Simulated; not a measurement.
The numbers below are computed, except where a source is named.
Yb IV, 67 electrons, occupied as [Xe] 4f12.5 5f0.5 (fractional occupations, a model configuration).

Level of theory: Dirac Kohn-Sham, LDA (Slater exchange, Perdew-Wang correlation), spin-unpolarised, spherical densities, finite nucleus; open shells fill j = l - 1/2 first; Fermi nuclear charge, rms radius 5.3108 fm (a radial shooting solver on a logarithmic mesh with Libxc functionals).

Energy parts (Ry):
| part | energy |
|---|---|
| total | -28126.8653 |
| kinetic | 31231.4036 |
| electron-nucleus | -69659.2912 |
| Hartree | 10869.8899 |
| exchange-correlation | -568.8675 |

Orbitals (lengths in bohr, moments of r in powers of bohr):
orbital  occ.  eigenvalue (Ry)      <r^2>   <1/r>
1s1/2       2        -4493.478  0.0005308   80.55
2s1/2       2        -763.5044   0.008163   19.45
2p1/2       2        -728.7488   0.005864   19.43
2p3/2       4        -651.8885   0.007076   16.68
3s1/2       2        -174.4629    0.05371   7.125
3p1/2       2        -159.0635    0.04952   7.046
3p3/2       4        -142.7578    0.05628   6.340
3d3/2       4        -116.4050    0.04406   6.231
3d5/2       6        -112.8397    0.04592   6.061
4s1/2       2        -36.73819     0.2687   2.990
4p1/2       2        -30.50092     0.2792   2.882
4p3/2       4        -26.77970     0.3167   2.635
4d3/2       4        -16.48512     0.3532   2.416
4d5/2       6        -15.80479     0.3678   2.356
4f5/2       6         -3.23069     0.6454   1.833
4f7/2     6.5         -3.12493     0.6691   1.806
5s1/2       2         -6.70523      1.552   1.141
5p1/2       2         -4.93173      1.915   1.017
5p3/2       4         -4.41629      2.208  0.9343
5d3/2       0         -2.13657      4.305  0.6615
5d5/2       0         -2.08850      4.491  0.6459
5f5/2     0.5         -0.79879      22.86  0.2678
5f7/2       0         -0.79719      23.01  0.2674
6s1/2       0         -1.95868      8.914  0.4553

The highest occupied level is 5f5/2 at -10.868 eV. The configuration is held as typed, so some empty levels lie below it. Summed over all electrons, <r^2> = 42.34 bohr^2, which gives a Langevin (diamagnetic) susceptibility term of -33.5 x 10^-6 cm^3/mol. The electron density at the nucleus is 1.023e+06 e/bohr^3. The density falls to 0.001 e/bohr^3 at r = 3.44 bohr.

The calculation behind this needed 0.25 s (wall time) on one thread (processor not recorded).
